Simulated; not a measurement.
Task: Bh13+, configuration [Rn] 5f8 (the NIST ground configuration). Method: scalar-relativistic Kohn-Sham, PBEsol, spin-polarised, spherical densities, finite nucleus; open shells are filled with parallel spins first (spin-orbit coupling, left out, can overturn this in heavy ions); Fermi nuclear charge, rms radius 5.97 fm (estimated from 0.836 A^(1/3) + 0.57 fm); computed with a radial shooting solver on a logarithmic mesh with Libxc functionals. Some entries of the table are withheld. Estimate them.

| orbital | occ. | eigenvalue (Ry) | r(max) (bohr) |
|---|---|---|---|
| 1s down | 1 | -12499.86 | 0.005942 |
| 1s up | 1 | -12499.86 | 0.005942 |
| 2s up | 1 | -2503.899 | 0.03749 |
| 2s down | 1 | -2503.893 | 0.03749 |
| 2p up | 3 | -1945.381 | 0.03390 |
| 2p down | 3 | -1945.374 | 0.03390 |
| 3s up | 1 | -676.2691 | 0.1077 |
| 3s down | 1 | -676.1540 | 0.1077 |
| 3p up | 3 | -526.1276 | 0.1147 |
| 3p down | 3 | -526.0017 | 0.1147 |
| 3d up | 5 | -425.7135 | 0.09469 |
| 3d down | 5 | -425.6107 | 0.09467 |
| 4s up | 1 | -201.3821 | 0.2385 |
| 4s down | 1 | -201.3051 | 0.2385 |
| 4p up | 3 | -152.6307 | 0.2631 |
| 4p down | 3 | -152.5640 | 0.2631 |
| 4d up | 5 | -114.3726 | 0.2656 |
| 4d down | 5 | -114.2969 | 0.2656 |
| 4f up | 7 | -77.56035 | 0.2246 |
| 4f down | 7 | -77.44661 | 0.2247 |
| 5s up | 1 | -63.47063 | 0.4780 |
| 5s down | 1 | -63.15051 | 0.4773 |
| 5p up | 3 | -47.28121 | 0.5406 |
| 5p down | 3 | -46.89553 | 0.5397 |
| 5d up | 5 | -33.40265 | 0.5939 |
| 5d down | 5 | -32.99338 | 0.5928 |
| 6s up | 1 | -23.60669 | 0.9313 |
| 6s down | 1 | -23.32730 | 0.9343 |
| 5f up | 7 | -20.31153 | (1) |
| 5f down | 1 | -19.91745 | (2) |
| 6p up | 3 | (3) | 1.083 |
| 6p down | 3 | (4) | 1.089 |

Result: 
(1) 5f up r(max) (bohr): 0.6582
(2) 5f down r(max) (bohr): 0.6577
(3) 6p up eigenvalue (Ry): -18.52914
(4) 6p down eigenvalue (Ry): -18.33703

The calculation behind this took 0.34 s of wall time on one thread (processor not recorded).
